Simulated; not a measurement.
Method: the program with SC-NEVPT2@CASSCF(2e,2o)/aug-cc-pVTZ // PBE0-D3(BJ)/def2-TZVPD.

Input:
```yaml
crystal:
  periodic: [false, false, false]
  atoms:
    - { symbol: B, position_ang: [1.41589, 0.434446, -0.066218] }
    - { symbol: Si, position_ang: [-0.461942, 0.009663, 0.024354] }
    - { symbol: H, position_ang: [2.49262, -0.094146, -0.132566] }
    - { symbol: H, position_ang: [-0.978934, -0.811383, 1.202705] }
    - { symbol: H, position_ang: [-1.364312, 1.22104, 0.099225] }
    - { symbol: H, position_ang: [-1.10332, -0.759621, -1.127499] }
basis:
  gaussian: { orbitals: aug-cc-pVTZ }
correlation:
  method: sc_nevpt2
  active_space: { window: { electrons: 2, orbitals: 2 } }
total_charge: -1
magnetization:
  spin_polarized: false
  initial_magnetization: 2
```

Output:

```
WARN dft: RAYON_NUM_THREADS=2 ignored (pool sized by the plan → 2); use --threads N
Functional definition: HF
1046 factors; integrals over basis functions are off by at most 1.4e-3 eV
mean field evaluation 1: about -8593.3368 eV, gradient 1.5e1 eV
mean field evaluation 2: about -8593.3418 eV, gradient 1.5e1 eV
mean field evaluation 4: about -8592.2617 eV, gradient 1.5e1 eV
mean field evaluation 8: about -8595.3215 eV, gradient 1.8e0 eV
mean field evaluation 16: about -8595.3946 eV, gradient 3.3e-1 eV
mean field evaluation 32: about -8595.4038 eV, gradient 4.6e-1 eV
mean field -8595.40309601 eV, -315.8752376049 hartree, gradient 1.4e-6 eV, S^2 2.000000; 4 other end points of the search recorded, 0 dependent functions left out
reference -8595.40309601 eV, -315.8752376049 hartree; 13, 11 occupied and 175, 177 virtual orbitals, 1046 factors
state -8595.40309601 eV, -315.8752376049 hartree
state -8595.40309601 eV, -315.8752376049 hartree; corrected -8601.78406523 eV, -316.1097338986 hartree
Total energy: -8601.78406523 eV, -316.1097338986 hartree
```
